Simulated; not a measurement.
Single points on Cu(acnac)(C3H6) (C₈H₁₄CuNO).

```yaml
crystal:
  periodic: [false, false, false]
  atoms:
    - {symbol: Cu, position_ang: [-0.229225, -1.043987, -0.309860]}
    - {symbol: O, position_ang: [1.569894, -0.426483, -0.716022]}
    - {symbol: C, position_ang: [1.903231, 0.809758, -0.618640]}
    - {symbol: C, position_ang: [3.354689, 1.125743, -0.943390]}
    - {symbol: C, position_ang: [1.062171, 1.877269, -0.237270]}
    - {symbol: C, position_ang: [-0.312675, 1.792936, 0.110603]}
    - {symbol: C, position_ang: [-1.016784, 3.090144, 0.457539]}
    - {symbol: N, position_ang: [-1.000353, 0.656392, 0.132108]}
    - {symbol: H, position_ang: [3.431797, 1.924900, -1.708404]}
    - {symbol: H, position_ang: [3.890921, 1.486165, -0.040886]}
    - {symbol: H, position_ang: [3.855941, 0.213467, -1.314955]}
    - {symbol: H, position_ang: [1.515791, 2.878799, -0.209015]}
    - {symbol: H, position_ang: [-0.444899, 3.661931, 1.215769]}
    - {symbol: H, position_ang: [-2.036852, 2.910823, 0.851449]}
    - {symbol: H, position_ang: [-1.100961, 3.738580, -0.439254]}
    - {symbol: H, position_ang: [-1.980160, 0.796538, 0.399388]}
    - {symbol: C, position_ang: [-0.293103, -3.034014, -0.543780]}
    - {symbol: C, position_ang: [-1.543413, -2.553198, -0.114912]}
    - {symbol: C, position_ang: [-2.045268, -2.666393, 1.303245]}
    - {symbol: H, position_ang: [0.405792, -3.502462, 0.171046]}
    - {symbol: H, position_ang: [-0.103692, -3.243894, -1.609430]}
    - {symbol: H, position_ang: [-2.321112, -2.380808, -0.883450]}
    - {symbol: H, position_ang: [-2.624976, -1.772560, 1.612299]}
    - {symbol: H, position_ang: [-2.723190, -3.542367, 1.411407]}
    - {symbol: H, position_ang: [-1.213584, -2.797270, 2.024435]}
basis:
  gaussian: {orbitals: def2-TZVP, initial_orbitals: start.molden}
hamiltonian: {xc: {name: BLYP}, dispersion: d4}
scf: {omitted_lower_state_checks: [starts]}
output: {orbitals: {seedname: orbitals}}
```

The file start.molden holds the orbitals of an earlier run on this structure, at another level or in another basis.

```sh
$ dft run in.yaml --threads 4 --pin off --events-out ev --progress --plain --max-ram 6963MiB
```

It prints (some lines left out):

```
Functional definition: BLYP
  name "BLYP"
  cite "Becke, Phys. Rev. A 38, 3098 (1988) doi:10.1103/PhysRevA.38.3098"
  cite "Lee, Yang & Parr, Phys. Rev. B 37, 785 (1988) doi:10.1103/PhysRevB.37.785"
  parameter beta = 0.0042
  parameter a = 0.04918
  parameter b = 0.132
  parameter c = 0.2533
  parameter d = 0.349
  exchange = b88_x(beta = beta)
  correlation = lyp_c(a = a, b = b, c = c, d = d)
these checks for a lower state are left out or cut short: starts
2815 factors; their error is unknown
mean field evaluation 1: about -56705.5237 eV, gradient 2.2e1 eV
mean field evaluation 2: about -56706.1382 eV, gradient 5.7e-1 eV
mean field evaluation 4: about -56706.0394 eV, gradient 8.5e-1 eV
mean field evaluation 8: about -56706.0405 eV, gradient 2.0e-5 eV
mean field -56706.04047261 eV, -2083.9085506338 hartree, gradient 2.0e-5 eV, S^2 0.000000; 0 other end points of the search recorded, 0 dependent functions left out
reference -56706.04105796 eV, -2083.9085721449 hartree; 53, 53 occupied and 386, 386 virtual orbitals, 2815 factors
Total energy: -56707.52127237 eV, -2083.9629690211 hartree
Checks for a lower state left out: starts
```

Hardware: 4 threads of Arm Neoverse V2 on a shared host. Wall time 9 s, peak host memory 1.1 GiB.

The first input with `hamiltonian: {xc: pbe0, dispersion: d4}` (abridged; 18 s):

```
Functional definition: PBE0
mean field -56687.26906969 eV, -2083.2187143000 hartree, gradient 9.6e-6 eV, S^2 0.000000
Total energy: -56687.85628844 eV, -2083.2402941911 hartree
Checks for a lower state left out: starts
```

The first input with `hamiltonian: {xc: {name: r2SCAN0}, dispersion: d4}` (abridged; 25 s):

```
Functional definition: r2SCAN0
mean field -56698.17974673 eV, -2083.6196742859 hartree, gradient 1.0e-5 eV, S^2 0.000000
Total energy: -56698.40007946 eV, -2083.6277713643 hartree
Checks for a lower state left out: starts
```

As the first input, with `gaussian: {orbitals: def2-SVP, initial_orbitals: start.molden}`, `correlation: {method: mp2, frozen_orbitals: {C: 1, Cu: 9, H: 0, "N": 1, O: 1}}` and without the key `hamiltonian` (abridged; 6.5 s):

```
Functional definition: HF
mean field -56566.66028222 eV, -2078.7864231123 hartree, gradient 3.1e-6 eV, S^2 0.000000
19 core orbitals not correlated: weight in the atoms' cores, before any rotation towards them, 1.000 or more for the frozen orbitals, at most 0.000 for the correlated occupied ones
second order -49.52738166 eV of doubles, -0.00000000 eV of singles
Total energy: -56616.18766389 eV, -2080.6065208175 hartree
Checks for a lower state left out: starts
```

First input, but with `gaussian: {orbitals: def2-SVP, initial_orbitals: start.molden}`, `hamiltonian: {xc: pbe, dispersion: d4}` (abridged; 4.1 s):

```
Functional definition: PBE
mean field -56666.74460102 eV, -2082.4644539884 hartree, gradient 2.0e-5 eV, S^2 0.000000
Total energy: -56667.43063988 eV, -2082.4896654514 hartree
Checks for a lower state left out: starts
```

Geometry: PBE-D4/def2-SVP.

Correlated methods freeze 19 core orbitals. At MP2/def2-SVP the test of the restricted singlet for broken spin symmetry was undecided.
